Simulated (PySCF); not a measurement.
Telling isomers of C5H7ClN2Si apart by NMR

[PySCF: PBE0/pcSseg-1 with gauge-including orbitals; coordinates at the GFN2-xTB level; averaged over atoms made equivalent by symmetry, fast rotation or ring inversion; non-relativistic; one conformer; no solvent model]

Referencing at the same level of theory: TMS for ¹H (σref 31.72) and ¹³C (σref 186.93). Where no couplings were computed, multiplicities follow the n + 1 count of equivalent neighbours, and m marks all less simple cases (inequivalent or close neighbours, rings, F or P nearby). Shifts are as computed. Against solution values, carbons near 30 ppm lie about +3 ppm off and those near 130 ppm about +5 ppm; carbons on Cl a further +6 ppm. Of 1309 compounds with measured shifts, 239 miss one by over three times the rms of a fit or turn the order of signals round; such compounds aren't used in these exercises. Carbons bonded to Cl come out too deshielded. OH and NH positions are gas-phase values without hydrogen bonding to other molecules.

(1) Tabulate the signals of `[SiH3]Nc1ccc(Cl)nc1`, `C=Cc1c(Cl)ncn1[SiH3]`, `ClC[SiH2]c1cnccn1`, `C=N[Si](Cl)(C#CC)N=C`, `ClC[SiH2]c1ncccn1`, `ClC[SiH2]c1ccncn1` and their relative energies.

(2) What is the quickest way to tell C=N[Si](Cl)(C#CC)N=C from ClC[SiH2]c1ncccn1?

(3) What is the quickest way to tell [SiH3]Nc1ccc(Cl)nc1 from ClC[SiH2]c1cnccn1?

(4) What is the quickest way to tell C=Cc1c(Cl)ncn1[SiH3] from ClC[SiH2]c1ccncn1?

## Answers

(1) 
```json
{"SMILES": "[SiH3]Nc1ccc(Cl)nc1", "carbon types": "2×C 3×CH", "δC": "150.9, 146.4, 142.1, 129.4, 124.8", "δH": "8.01 (s, 1H), 7.30 (d, 1H), 7.02 (d, 1H), 4.81 (s, 3H), 3.15 (br s, 1H)", "E rel. (kcal/mol)": "0.0"}
{"SMILES": "C=Cc1c(Cl)ncn1[SiH3]", "carbon types": "2×C 2×CH 1×CH2", "δC": "143.8, 141.4, 133.1, 128.4, 121.9", "δH": "7.01 (s, 1H), 6.88 (m, 1H), 6.78 (m, 1H), 5.70 (m, 1H), 5.03 (s, 3H)", "E rel. (kcal/mol)": "16.6"}
{"SMILES": "ClC[SiH2]c1cnccn1", "carbon types": "1×C 3×CH 1×CH2", "δC": "162.6, 157.4, 151.2, 150.7, 29.3", "δH": "9.03 (s, 1H), 8.86 (m, 1H), 8.80 (m, 1H), 4.86 (t, 2H), 3.64 (t, 2H)", "E rel. (kcal/mol)": "18.0"}
{"SMILES": "C=N[Si](Cl)(C#CC)N=C", "carbon types": "2×C 2×CH2 1×CH3", "δC": "174.4, 113.0, 81.9, 5.6", "δH": "8.78 (m, 2H), 8.62 (m, 2H), 2.09 (s, 3H)", "E rel. (kcal/mol)": "13.6"}
{"SMILES": "ClC[SiH2]c1ncccn1", "carbon types": "1×C 3×CH 1×CH2", "δC": "182.3, 161.5, 126.0, 29.7", "δH": "9.01 (d, 2H), 7.26 (t, 1H), 4.78 (t, 2H), 3.56 (t, 2H)", "E rel. (kcal/mol)": "13.6"}
{"SMILES": "ClC[SiH2]c1ccncn1", "carbon types": "1×C 3×CH 1×CH2", "δC": "177.2, 164.4, 161.3, 134.5, 29.3", "δH": "9.55 (s, 1H), 8.97 (d, 1H), 7.58 (d, 1H), 4.80 (t, 2H), 3.70 (t, 2H)", "E rel. (kcal/mol)": "13.7"}
```

Energies are electronic energies at PBE0/pcSseg-1 on these geometries, without zero-point or thermal terms, each for the one conformer computed, which needn't be the lowest.

(2) Both give the same number of carbon signals, but DEPT or the intensities differ. The first has a C=N carbon (CH2) at 174.4 ppm, the second a substituted aromatic carbon next to a ring nitrogen (C) at 182.3 ppm.

(3) Both give the same number of carbon signals, but DEPT or the intensities differ. The first has an aromatic CH at 124.8 ppm, the second an sp3 CH2 bonded to Cl and Si at 29.3 ppm. Their most deshielded carbons lie at 150.9 and 162.6 ppm. In the proton spectra the most deshielded non-exchanging signals are 8.01 (s, 1H) and 9.03 (s, 1H).

(4) Both give the same number of carbon signals, but DEPT or the intensities differ. The first has a terminal =CH2 carbon at 121.9 ppm, the second an sp3 CH2 bonded to Cl and Si at 29.3 ppm. Their most deshielded carbons lie at 143.8 and 177.2 ppm. In the proton spectra the most deshielded non-exchanging signals are 7.01 (s, 1H) and 9.55 (s, 1H).

Cost: 6 timed runs behind this (PBE0/pcSseg-1 NMR shielding; inputs of 16 atoms) needed 35 to 79 s of wall time each (median 66 s), on one thread of Arm Neoverse N1 or Arm Neoverse V1. The hosts were shared with other jobs, which can slow a run.
